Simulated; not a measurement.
`C/N=C\[SiH3]` → `CN(C)[SiH]`  (isomerisation)

Gas-phase electronic energies from the program, PBE0-D4/def2-TZVP geometries. CBS: MP2 limit from def2 TZ/QZ plus the TZ coupled-cluster correction, frozen cores. DFT in def2-TZVPP. B3LYP here is the variant with VWN-RPA as its local correlation; programs differ in this.

```csv
level,ΔE (kcal/mol),difference from CCSD(T)/CBS
PBE-D4,-7.4,0.2
BHLYP-D4,-7.4,0.2
ωB97M-V,-9.0,-1.4
PBE,-6.9,0.7
r2SCAN,-5.1,2.5
B3LYP,-6.3,1.3
BHLYP,-6.8,0.8
MP2/def2-TZVPP,-8.1,-0.5
HF/CBS(def2),-3.5,4.1
MP2/CBS(def2),-8.0,-0.4
CCSD(T)/CBS,-7.6,0
```

What do rigid-rotor, harmonic-oscillator terms from PBE0-D4/def2-TZVP frequencies (298.15 K, 1 bar) make of the CCSD(T)/CBS value? (Estimate.)

Computed: ΔZPE = +4.5 kcal/mol, ΔH = -3.5 kcal/mol, ΔS = -12 J/(mol·K), ΔG = -2.6 kcal/mol.

Largest T1 diagnostic among the species: 0.015.

At CCSD(T), def2-SVP lies −0.9 kcal/mol from the extrapolated value and def2-TZVPP −0.2 kcal/mol. From BLYP to BHLYP (50 % exact exchange), in def2-TZVPP and without D4, ΔE moves by −1.3 kcal/mol.

CCSD(T)/CBS has its own doubt, a few kJ/mol and more with outer-core shells, so smaller differences from it don't rank the levels.

Wall-clock times of runs on species here (11 atoms): PBE-D4/def2-TZVPP single point (2 runs), 1.9 to 3.6 s each; CCSD(T)/def2-TZVPP single point (2 runs), 51 s to 8.3 min each. They ran on 2 to 4 threads of Arm Neoverse V1 or Arm Neoverse V2. The hosts were shared, and the program was a development build.
